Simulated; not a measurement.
Input (B2PLYP/def2-TZVPD):

Input:
```yaml
crystal:
  periodic: [false, false, false]
  atoms:
    - {symbol: F, position_ang: [-1.18052945, -0.44662393, 0.00012778]}
    - {symbol: S, position_ang: [0.00107893, 0.50509259, -0.00997059]}
    - {symbol: F, position_ang: [1.17861135, -0.45131845, 0.01759770]}
basis:
  gaussian:
    orbitals: def2-TZVPD
hamiltonian:
  xc: {name: B2PLYP}
total_charge: 1
magnetization: {spin_polarized: true, initial_magnetization: 1}
correlation: {electrons: outside_noble_gas}
```

End of the output:

```
integrals: 0.11 GiB planned
799 factors; integrals over basis functions are off by at most 7.7e-4 eV
mean field: 0.57 GiB planned
mean field evaluation 1: about -16240.8315 eV, gradient 5.3e1 eV
mean field evaluation 2: about -16240.9396 eV, gradient 5.3e1 eV
mean field evaluation 4: about -16248.6349 eV, gradient 2.9e0 eV
mean field evaluation 8: about -16248.7023 eV, gradient 2.6e-1 eV
mean field evaluation 16: about -16248.7032 eV, gradient 3.3e-4 eV
mean field -16248.70322786 eV, -597.1288298573 hartree, gradient 1.7e-6 eV, S^2 0.761133; 0 other end points of the search recorded, 0 dependent functions left out
7 core orbitals not correlated
reference -16248.70334503 eV, -597.1288341633 hartree; 10, 9 occupied and 109, 110 virtual orbitals, 799 factors
second order -21.33656350 eV of doubles, -0.00000000 eV of singles
Total energy: -16254.46421718 eV, -597.3405423098 hartree
```
